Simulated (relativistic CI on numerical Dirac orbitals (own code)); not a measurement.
**Lv102+: q coefficients and field-shift factors**

Computed by Dirac-Coulomb-Breit CI, KLI orbitals optimised for each configuration, derivatives by finite differences, unscaled Slater integrals, QED left out (own radial code, finite nucleus).

CI space (outside the closed core [Ne]): 3s2 3p2, 3s2 3p 3d, 3s 3p3, 3s2 3d2, 3p4, 3s 3p2 3d, 3p2 3d2, 3s 3p 3d2. Levels of other configurations are missing.

With x = (α/α₀)² − 1 an excitation energy changes as ω = ω₀ + qx; K = 2q/ω₀ is the relative enhancement. Terms are leading LS components, so labels can repeat. The field-shift factor is F = δν/δ⟨r²⟩ for the transition from the lowest level.

Lowest level 3s2 3p2 3P_0.

| Level | ω₀ (cm⁻¹) | q (cm⁻¹) | F (GHz/fm²) |
| --- | --- | --- | --- |
| 3s2 3p2 3P_1 | 29637774 | 5.641e+07 | -142000 |
| 3s2 3p2 1D_2 | 29740210 | 5.634e+07 | -142000 |
| 3s 3p3 3P°_2 | 32487227 | 5.542e+07 | -537000 |
| 3s 3p3 1P°_1 | 32784948 | 5.577e+07 | -426000 |
| 3s2 3p 3d 3F°_2 | 32820309 | 5.662e+07 | -153000 |
| 3s2 3p 3d 3D°_1 | 33656592 | 5.649e+07 | -266000 |
| 3s 3p2 3d 3D_1 | 35752727 | 5.572e+07 | -549000 |
| 3s 3p2 3d 3D_2 | 35873349 | 5.576e+07 | -550000 |
| 3s2 3p 3d 3P°_2 | 38264801 | 6.227e+07 | -140000 |
| 3s2 3p 3d 3F°_3 | 38309704 | 6.228e+07 | -138000 |
| 3s 3p2 3d 3D_3 | 41125684 | 6.125e+07 | -548000 |
| 3s 3p2 3d 3D_2 | 41360142 | 6.137e+07 | -549000 |
| 3s2 3p2 3P_2 | 59560390 | 1.131e+08 | -290000 |
| 3s2 3p2 1S_0 | 59855549 | 1.131e+08 | -290000 |
| 3s 3p3 3D°_2 | 61956457 | 1.12e+08 | -670000 |
| 3s 3p3 3D°_3 | 62249419 | 1.119e+08 | -677000 |
| 3s 3p3 3P°_0 | 62356502 | 1.122e+08 | -607000 |
| 3s 3p3 1D°_2 | 62549805 | 1.124e+08 | -534000 |
| 3s 3p3 3P°_1 | 62606648 | 1.123e+08 | -567000 |
| 3s 3p3 3P°_1 | 62812069 | 1.119e+08 | -691000 |
| 3s2 3p 3d 3F°_3 | 63097901 | 1.134e+08 | -299000 |
| 3s2 3p 3d 3P°_1 | 63279949 | 1.13e+08 | -412000 |
| 3s2 3p 3d 3P°_0 | 63281160 | 1.132e+08 | -369000 |

At this charge energies of transitions that change n are usually good to better than 1 %, and those within a shell (Δn = 0) to a few per cent.

**Question.** Which transition from the lowest level has the largest |K|?

**Answer.** 3s2 3p2 3P_1 at 29637774 cm⁻¹, K = 3.81.
